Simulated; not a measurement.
AlBrClHO (`[OH][Al]([Cl])[Br]`). Total charge 0; spin multiplicity 1.

Cartesian coordinates in Å:
```
O 1.229 -0.153 0.526
Al -0.279 -0.168 -0.211
Cl -0.847 -1.864 -1.254
Br -1.659 1.589 -0.084
H 1.557 0.595 1.024
```

What are the harmonic wavenumbers in cm⁻¹ at PBE0-D4/def2-TZVP (finite differences of forces, unscaled)? (Estimate.)

The program gave: 127, 180, 219, 358, 361, 564, 657, 907, 3956.

Is this a minimum?

Yes, all 9 modes are real.

Give the ideal-gas thermochemistry at 298.15 K and 1 bar (rigid rotor, harmonic oscillator; point group Cs, symmetry number 1).

Zero-point energy 43.8 kJ/mol; H(298) − E = 61.3 kJ/mol; entropy 335.0 J/(mol·K), of which translation 172.1, rotation 118.7, vibration 44.1; G(298) − E = -38.6 kJ/mol.

Rotational constants (cm⁻¹)?

0.143, 0.04512, 0.0343.

Wall times of runs on this molecule (5 atoms): PBE0-D4/def2-TZVP relaxation, 52 s; PBE0-D4/def2-TZVP vibrational analysis, 2.7 min. They ran on 2 threads (processor not recorded). The program was a development build.
